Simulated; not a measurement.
As2+, 31 electrons, occupied as [Ar] 3d10 4s2 4p1. Method: Dirac Kohn-Sham, PBEsol, spin-unpolarised, spherical densities, point nucleus; open shells fill j = l - 1/2 first; computed with a radial shooting solver on a logarithmic mesh with Libxc functionals.

Unscreened Slater integrals over Kohn-Sham orbitals (cm^-1). Large and small components are both included. Empty in this configuration: 4p3/2.

F0(4p1/2,4p1/2): 93396
F0(4p1/2,4s1/2): 100340
G1(4p1/2,4s1/2): 67054
F0(4p1/2,3d5/2): 120760
G3(4p1/2,3d5/2): 8313.1
F0(4p1/2,3d3/2): 120830
G1(4p1/2,3d3/2): 9275.1
F0(4p1/2,4p3/2): 92729
G2(4p1/2,4p3/2): 48970
F0(4s1/2,4s1/2): 109430
F0(4s1/2,3d5/2): 138870
G2(4s1/2,3d5/2): 13279
F0(4s1/2,3d3/2): 138970
G2(4s1/2,3d3/2): 13104
F0(4s1/2,4p3/2): 99478
G1(4s1/2,4p3/2): 65900
F0(3d5/2,3d5/2): 298980
F2(3d5/2,3d5/2): 140670
F4(3d5/2,3d5/2): 87983
F0(3d5/2,3d3/2): 299990
F2(3d5/2,3d3/2): 141120
G2(3d5/2,3d3/2): 140880
G4(3d5/2,3d3/2): 88124
F0(3d5/2,4p3/2): 119180
F2(3d5/2,4p3/2): 24835
G1(3d5/2,4p3/2): 8995.4
G3(3d5/2,4p3/2): 8009.1
F0(3d3/2,3d3/2): 301010
F2(3d3/2,3d3/2): 141580
F0(3d3/2,4p3/2): 119260
F2(3d3/2,4p3/2): 24670
G1(3d3/2,4p3/2): 8876.6
G3(3d3/2,4p3/2): 7918.1
F0(4p3/2,4p3/2): 92081
F2(4p3/2,4p3/2): 48671

The run behind this took 0.15 s of wall time on one thread of Intel Xeon Platinum 8259CL. The host was shared, so the time is rough.
